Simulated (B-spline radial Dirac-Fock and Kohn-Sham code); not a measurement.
**Subshell photoionisation cross sections of Sg⁶⁺ against photon energy**

System: seaborgium as Sg⁶⁺, [Rn] 5f14 (predicted ground configuration).

Model: Dirac-Hartree-Slater photoionisation with all multipoles and Dirac-Fock thresholds. Program: an atomic code on a B-spline grid. Values are in kb per electron; a dash marks an energy below the computed threshold. Values for outer subshells far above threshold carry numerical ripple of a few per cent.

```
hν (eV)      3s     3d3/2       4s     4p3/2     5f7/2
    108       –         –        –         –      1990
    308       –         –        –         –      10.1
    749       –         –        –         –      34.6
    858       –         –        –         –      29.5
    952       –         –        –         –      25.5
 1486.9       –         –        –         –      11.2
 5414.7       –         –     2.59      4.85     0.303
   6000       –      23.6     2.23      4.03     0.214
 8047.8       –      10.5     1.42      2.29    0.0764
17479.3    1.17     0.993    0.378     0.426   0.00389
  18000    1.12     0.903    0.358     0.397   0.00345
  80000  0.0596   0.00520   0.0171   0.00786  5.46e-06
 169000  0.0110  0.000356  0.00314  0.000883  2.05e-07
```

At 169000 eV the multipoles beyond E1 give 16.7 % of 3s, 66.9 % of 3d3/2, 17.1 % of 4s, 45.7 % of 4p3/2, 82.1 % of 5f7/2.
